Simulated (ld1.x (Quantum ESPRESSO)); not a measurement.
## plutonium (Pu): variants of one TM semilocal potential

Base potential:

```json
{"Element": "plutonium (Pu)", "Generator": "ld1.x (Quantum ESPRESSO) 7.5", "Type": "norm-conserving Troullier–Martins (semilocal form)", "Functional": "PW91", "Relativity": "scalar-relativistic", "Frozen core": "[Xe] 4f14 5d10", "Valence charge": "16", "Reference configuration": "5f6 6s2 6p6 6d0 7s1 7p0 (charge +1)", "Partial waves": "6s (bound): rc 1.45 bohr; 6d (bound, empty): rc 2.60 bohr; 5f (bound): rc 1.55 bohr; 6p (bound): rc 1.60 bohr", "Local potential": "the p channel", "Core correction": "Bessel-smoothed model core, default radius (core density twice the valence density)"}
```

Occupied shells without a wave of their own: 7s. They enter only through the test configuration that unscreens the potential, and ld1.x also counts them in the model core charge.

Cutoffs, loose and tight: the cutoffs (Ry, on a coarse ladder) from which the occupation-weighted sum of valence levels, in a spherical-Bessel basis at the reference potential, stays within 10 and 1 mRy of its value at 400 Ry. They do not see the model core or the augmentation charge, which bear on the density cutoff. Test errors are all-electron minus pseudo excitation energies from the reference, over the configurations 5f6 6s2 6p6 6d0 7s2 7p0; 5f6 6s2 6p6 6d0 7s0 7p0; 5f5 6s2 6p6 6d0 7s0 7p0; 5f7 6s2 6p6 6d0 7s0 7p0; 5f6 6s2 6p6 6d0 7s0 7p1; 5f5 6s2 6p6 6d0 7s2 7p0; 5f6 6s2 6p6 6d1 7s1 7p0. A dash means not determined; rows that change the core or the reference have their own tests. The largest error is taken over the tests solved by every variant that gives reliable tests at all: 5f5 6s2 6p6 6d0 7s0 7p0; 5f5 6s2 6p6 6d0 7s2 7p0; 5f6 6s2 6p6 6d0 7s0 7p0; 5f6 6s2 6p6 6d0 7s2 7p0; 5f6 6s2 6p6 6d1 7s1 7p0; 5f7 6s2 6p6 6d0 7s0 7p0.

With those shells counted twice in exchange and correlation these files are broken, and their errors move erratically; no question is asked of them.

In the semilocal form every listed channel keeps its own potential, so the choice of the local channel does not act on these tests. It acts once the file is put into the separable form.

A semilocal file is local in each channel, so a ghost entry of none says nothing of the separable form that plane-wave codes build from it.

| change | outcome | cutoff, loose | cutoff, tight | bound ghosts | largest test error (meV) |
| --- | --- | --- | --- | --- | --- |
| base | generated | 110 Ry | 140 Ry | none | -250 |
| wave 5f (bound): rc 1.55 bohr becomes 5f (bound): rc 2.24 bohr | generated | 80 Ry | 110 Ry | none | -226 |
| type ultrasoft, which also changes the form from semilocal to separable; waves now 6s (bound): rc 1.45 bohr; 7s (bound): rc 1.45 bohr; 6p (bound): rc 1.60 bohr; 7p (bound): rc 1.60 bohr; 6d (bound): rcut 2.25, rcutus 2.60 bohr; 6d channel at 0.5 Ry: rcut 2.25, rcutus 2.60 bohr; 5f (bound): rcut 1.35, rcutus 1.55 bohr; 5f channel at 1.05 Ry: rcut 1.35, rcutus 1.55 bohr; local potential all-electron potential smoothed inside 1.35 bohr (lloc = -1); augmentation PSQ, inside the norm-conserving radii | failed: find_q: problem finding q | – | – | – | – |
| local potential the d channel | generated | 110 Ry | 140 Ry | none | -250 |
| all radii but the core radius scaled by about 1.15 (s 1.66, p 1.84, d 3.00, f 1.78 bohr) | generated | 100 Ry | 110 Ry | none | -388 |
| wave 6d (bound): rc 2.60 bohr becomes 6d (bound): rc 3.00 bohr | generated | 110 Ry | 140 Ry | none | -250 |
| functional PBE | generated | 110 Ry | 140 Ry | none | -276 |

Run times: 7 timed runs behind this (1 unconverged or failed) lasted 0.18 to 2.3 s of wall time each (median 2.2 s), on one thread (processor not recorded).
